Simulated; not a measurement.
An input meant for Cu(NH3)I (CuINH₃) (charge 0, singlet; atoms displaced at random, 0.15 Å in each coordinate; with a point charge).

```yaml
crystal:
  periodic: [false, false, false]
  atoms:
    - {symbol: Cu, position_ang: [-0.175243, -0.320384, -0.840560]}
    - {symbol: N, position_ang: [0.007844, 0.148706, 0.877567]}
    - {symbol: H, position_ang: [-0.649864, 0.651600, 1.320160]}
    - {symbol: H, position_ang: [0.813427, 0.067486, 1.009484]}
    - {symbol: H, position_ang: [-0.299494, -0.877689, 1.265143]}
    - {symbol: I, position_ang: [-0.016044, -0.315737, -3.716216]}
basis:
  gaussian: {orbitals: def2-SVP, point_charges: [{charge: -1.00, position_ang: [4.581, 0.703, -0.524]}]}
total_charge: -3
magnetization: {spin_polarized: true, initial_magnetization: 1}
hamiltonian: {xc: {name: revPBE}}
scf: {lower_state_search: off}
```

```sh
$ dft run in.yaml --threads 4 --pin off --events-out ev --progress --plain --max-ram 3916MiB
```

Output, abridged:

```
Functional definition: revPBE
1046 factors; their error is unknown
mean field evaluation 1: about -53318.1500 eV, gradient 2.1e2 eV
mean field evaluation 2: about -52770.0367 eV, gradient 3.2e2 eV
mean field evaluation 4: about -54205.8792 eV, gradient 1.0e2 eV
mean field evaluation 8: about -54242.8652 eV, gradient 1.8e1 eV
mean field evaluation 16: about -54246.4669 eV, gradient 1.2e-1 eV
mean field -54246.46692476 eV, -1993.5208899091 hartree, gradient 6.1e-6 eV, S^2 0.754284; 0 other end points of the search recorded, 0 dependent functions left out
reference -54246.46696863 eV, -1993.5208915212 hartree; 34, 33 occupied and 52, 53 virtual orbitals, 1046 factors
Total energy: -54246.46696863 eV, -1993.5208915212 hartree
Checks for a lower state left out: stability, starts, cluster_reference, orbital_swaps, neighbouring_geometries, increment
```

In this input the charge is far from what the species holds (-3 typed, 0 meant). Self-consistency was reached. The result belongs to that input, not to the species as meant.

In the def2 sets I takes a core potential; there is no spin–orbit coupling. A multiply charged anion in the gas phase is held together partly by the finite basis. The highest occupied level of an anion often lies above zero with these methods, and sets without diffuse functions describe the outer electron poorly.

Cost: the calculation behind this (6 atoms in its input) took 1.1 s of wall time on 4 threads of Arm Neoverse V2. The host was shared, and the program was a development build.
